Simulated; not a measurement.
Hf5+, configuration [Kr] 4d10 4f14 5s2 5p(1/2: 1, 3/2: 4) (not the ground configuration). Calculated with a radial shooting solver on a logarithmic mesh with Libxc functionals: Dirac Kohn-Sham, PBE, spin-unpolarised, spherical densities, finite nucleus; Fermi nuclear charge, rms radius 5.347 fm.

Unscreened Slater integrals over Kohn-Sham orbitals (cm^-1). Large and small components are both included.

\begin{tabular}{lr}
integral & value \\ \hline
F0(4f7/2,4f7/2) & 305250 \\
F2(4f7/2,4f7/2) & 145450 \\
F4(4f7/2,4f7/2) & 91313 \\
F6(4f7/2,4f7/2) & 65706 \\
F0(4f7/2,4f5/2) & 307570 \\
F2(4f7/2,4f5/2) & 146620 \\
F4(4f7/2,4f5/2) & 92058 \\
G2(4f7/2,4f5/2) & 146120 \\
G4(4f7/2,4f5/2) & 91761 \\
G6(4f7/2,4f5/2) & 66036 \\
F0(4f7/2,5p3/2) & 183690 \\
F2(4f7/2,5p3/2) & 60431 \\
G2(4f7/2,5p3/2) & 28362 \\
G4(4f7/2,5p3/2) & 22580 \\
F0(4f7/2,5p1/2) & 194520 \\
G4(4f7/2,5p1/2) & 26872 \\
F0(4f5/2,4f5/2) & 309950 \\
F2(4f5/2,4f5/2) & 147830 \\
F4(4f5/2,4f5/2) & 92839 \\
F0(4f5/2,5p3/2) & 184170 \\
F2(4f5/2,5p3/2) & 59807 \\
G2(4f5/2,5p3/2) & 27511 \\
G4(4f5/2,5p3/2) & 22004 \\
F0(4f5/2,5p1/2) & 195090 \\
G2(4f5/2,5p1/2) & 33472 \\
F0(5p3/2,5p3/2) & 151690 \\
F2(5p3/2,5p3/2) & 82421 \\
F0(5p3/2,5p1/2) & 156710 \\
G2(5p3/2,5p1/2) & 83698 \\
F0(5p1/2,5p1/2) & 162500 \\
\end{tabular}

Cost: the run behind this took 0.16 s on one thread (processor not recorded).
